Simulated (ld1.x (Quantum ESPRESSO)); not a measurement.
# LDA (PZ) PAW dataset for W, fully relativistic all-electron reference.

ld1.x (Quantum ESPRESSO) 7.5 input, shortened:

```
&input
   title='W', zed=74., rel=2, dft='PZ', iswitch=3,
   config='[Xe] 4f14 5d4 6s2 6p0', rel_dist='average'
 /
 &inputp
   pseudotype=3, lpaw=.true., tm=.true., lloc=-1, rcloc=2.40,
   nlcc=.false.,
   which_augfun='BESSEL', rmatch_augfun=1.35
 /
6
6S  1  0   2.00   0.00  2.75  2.90  0.0
6S  1  0   0.00   0.70  2.75  2.90  0.0
6P  2  1   0.00   0.00  2.90  3.95  0.0
6P  2  1   0.00   0.35  2.90  3.95  0.0
5D  3  2   4.00   0.00  1.50  2.05  0.0
5D  3  2   0.00   0.05  1.50  2.05  0.0
 &test
   configts(1)='5d4 6s2 6p0'
 /
```

Open shells are filled in proportion to 2j + 1 (rel_dist='average').

All-electron outer shells of the reference configuration (LDA (PZ), scalar-relativistic, ld1.x):

```tsv
shell	level (eV)	outermost node (bohr)	outermost maximum (bohr)
5p	-43.38	0.57	1.09
4f	-33.46	–	0.43
6s	-5.91	1.28	2.64
5d	-4.68	0.63	1.50
6p	-1.47	1.54	3.75
```

Problem. Is a potential produced?

Solution. No. ld1.x (Quantum ESPRESSO) 7.5 stopped with "new_paw_hamiltonian: negative rho": the spherical valence density built from the smooth waves and the augmentation charge turned negative at some radius.

The calculation behind this lasted 0.21 s of wall time on one thread (processor not recorded).
